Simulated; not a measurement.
Values are calculated unless marked as measured or tabulated.
Species: La IV. Configuration: [Kr] 4d9.5 5s2 5p6 6s0.5 (fractional occupations, a model configuration).

Code: a radial shooting solver on a logarithmic mesh with Libxc functionals. Model: Dirac Kohn-Sham, LDA (Slater exchange, Perdew-Wang correlation), spin-unpolarised, spherical densities, point nucleus; open shells are shared between the two j in proportion to 2j + 1.

Energy parts (eV):
total: -230963.18
kinetic: 247137.19
electron-nucleus: -560470.27
Hartree: 87711.53
exchange-correlation: -5341.63

Orbitals (lengths in bohr, moments of r in powers of bohr; r(max) is where P^2 peaks):
[
 {"orbital": "1s1/2", "occ.": "2", "eigenvalue (eV)": "-38712.05", "<1/r>": "61.97", "r(max)": "0.01609"},
 {"orbital": "2s1/2", "occ.": "2", "eigenvalue (eV)": "-6189.053", "<1/r>": "14.58", "r(max)": "0.09117"},
 {"orbital": "2p1/2", "occ.": "2", "eigenvalue (eV)": "-5841.318", "<1/r>": "14.57", "r(max)": "0.06951"},
 {"orbital": "2p3/2", "occ.": "4", "eigenvalue (eV)": "-5428.728", "<1/r>": "13.24", "r(max)": "0.07468"},
 {"orbital": "3s1/2", "occ.": "2", "eigenvalue (eV)": "-1348.703", "<1/r>": "5.247", "r(max)": "0.2609"},
 {"orbital": "3p1/2", "occ.": "2", "eigenvalue (eV)": "-1201.860", "<1/r>": "5.163", "r(max)": "0.2474"},
 {"orbital": "3p3/2", "occ.": "4", "eigenvalue (eV)": "-1121.452", "<1/r>": "4.834", "r(max)": "0.2587"},
 {"orbital": "3d3/2", "occ.": "4", "eigenvalue (eV)": "-863.3908", "<1/r>": "4.700", "r(max)": "0.2080"},
 {"orbital": "3d5/2", "occ.": "6", "eigenvalue (eV)": "-846.1635", "<1/r>": "4.616", "r(max)": "0.2112"},
 {"orbital": "4s1/2", "occ.": "2", "eigenvalue (eV)": "-296.4190", "<1/r>": "2.180", "r(max)": "0.6078"},
 {"orbital": "4p1/2", "occ.": "2", "eigenvalue (eV)": "-242.2628", "<1/r>": "2.079", "r(max)": "0.6178"},
 {"orbital": "4p3/2", "occ.": "4", "eigenvalue (eV)": "-224.8803", "<1/r>": "1.970", "r(max)": "0.6421"},
 {"orbital": "4d3/2", "occ.": "3.8", "eigenvalue (eV)": "-135.8220", "<1/r>": "1.756", "r(max)": "0.6648"},
 {"orbital": "4d5/2", "occ.": "5.7", "eigenvalue (eV)": "-132.7795", "<1/r>": "1.730", "r(max)": "0.6728"},
 {"orbital": "5s1/2", "occ.": "2", "eigenvalue (eV)": "-65.4135", "<1/r>": "0.8833", "r(max)": "1.385"},
 {"orbital": "5p1/2", "occ.": "2", "eigenvalue (eV)": "-49.9081", "<1/r>": "0.7920", "r(max)": "1.503"},
 {"orbital": "5p3/2", "occ.": "4", "eigenvalue (eV)": "-47.0351", "<1/r>": "0.7552", "r(max)": "1.564"},
 {"orbital": "5d3/2", "occ.": "0", "eigenvalue (eV)": "-25.7309", "<1/r>": "0.5640", "r(max)": "1.976"},
 {"orbital": "5d5/2", "occ.": "0", "eigenvalue (eV)": "-25.3993", "<1/r>": "0.5567", "r(max)": "2.001"},
 {"orbital": "6s1/2", "occ.": "0.5", "eigenvalue (eV)": "-21.8473", "<1/r>": "0.3865", "r(max)": "3.145"},
 {"orbital": "6p1/2", "occ.": "0", "eigenvalue (eV)": "-17.6204", "<1/r>": "0.3411", "r(max)": "3.567"},
 {"orbital": "6p3/2", "occ.": "0", "eigenvalue (eV)": "-17.0197", "<1/r>": "0.3303", "r(max)": "3.689"}
]

The highest occupied level is 6s1/2 at -21.847 eV. The configuration is held as typed, so some empty levels lie below it. Summed over all electrons, <r^2> = 43.50 bohr^2, which gives a Langevin (diamagnetic) susceptibility term of -34.4 x 10^-6 cm^3/mol. The density falls to 0.001 e/bohr^3 at r = 3.93 bohr.

Timing: the run behind this took 0.19 s on one thread (processor not recorded).
